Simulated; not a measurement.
`BC1=CB1` + H–F → `FC1=CB1` + BH₃  (substitution at a C–B bond)

Gas-phase electronic energies from the program, PBE0-D4/def2-TZVP geometries. CCSD(T)/CBS is the MP2 limit (def2-TZVPP, def2-QZVPP) plus CCSD(T) − MP2 in def2-TZVPP, frozen cores. This one scheme is used for every species.

```
  species  CCSD(T)/CBS(def2) energy (Eh)
`BC1=CB1`                     -128.02582
      H–F                     -100.39570
`FC1=CB1`                     -201.81378
      BH₃                      -26.55200
```

(1) Work out ΔE.

Largest T1 diagnostic among the species: 0.013.

## Answers

(1) ΔE = (-201.81378) + (-26.55200) − (-128.02582) − (-100.39570) = 0.05574 Eh = +146.3 kJ/mol.

The D4 term adds +5.4 kJ/mol with B3LYP and +2.8 kJ/mol with PBE0; it sums over pairs of atoms, weighted by their polarisabilities, and B3LYP, whose exchange is more repulsive, gets the larger term. From PBE to PBE0 (25 % exact exchange), in def2-TZVPP and without D4, ΔE moves by −3.5 kJ/mol.

B3LYP here is the variant with VWN-RPA as its local correlation; programs differ in this.

Wall-clock times of runs on species here (2 to 8 atoms): PBE0-D4/def2-TZVPP single point (4 runs), 0.15 to 1.8 s each; PBE0-D4/def2-TZVP vibrational analysis (4 runs), 1.2 to 62 s each. They ran on 2 threads of AMD EPYC 7B13 or AMD EPYC 9R45 (where recorded). Some hosts were shared, and the program was a development build.
